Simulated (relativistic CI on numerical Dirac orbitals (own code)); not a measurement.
## Radial parameters of Mc CXIV

Computed by Dirac-Coulomb-Breit CI, KLI orbitals optimised for each configuration, QED by a radiative potential, unscaled Slater integrals (own radial code, finite nucleus).

Slater integrals F^k, G^k are unscaled and averaged over j, outside the closed core (none); ζ comes from projecting the Hamiltonian with its Breit term on Σ l·s of the shell.

- 1s2s: G^0(1s,2s) = 1.4353e+06 cm⁻¹; <r>(1s) = 0.009228, <r^2>(1s) = 0.0001253, <r>(2s) = 0.0366, <r^2>(2s) = 0.001659 (bohr units).
- 1s2p: G^1(1s,2p) = 1.0755e+06, ζ(2p) = 7.6248e+07 cm⁻¹; <r>(1s) = 0.009228, <r^2>(1s) = 0.0001253, <r>(2p) = 0.03631, <r^2>(2p) = 0.001678 (bohr units).
- 1s3s: G^0(1s,3s) = 356460 cm⁻¹; <r>(1s) = 0.009221, <r^2>(1s) = 0.0001251, <r>(3s) = 0.09053, <r^2>(3s) = 0.009545 (bohr units).

Averages of the first 10 configurations, taken without configuration mixing, which lowers the lowest level and can move excited configurations by several eV; other configurations of the list can lie among them:

```
Configuration  Parity  States  Average energy above the lowest level (eV)
          1s²    even       1                                           3
         1s2s    even       4                                      166150
         1s2p     odd      12                                      175457
         1s3s    even       4                                      201395
         1s3p     odd      12                                      204158
         1s3d    even      20                                      206079
         1s4s    even       4                                      213036
         1s4p     odd      12                                      214173
         1s4d    even      20                                      214972
         1s4f     odd      28                                      215215
```

Run time: a run of the calculation behind this needed 1.7 s of wall time on one thread (processor not recorded).
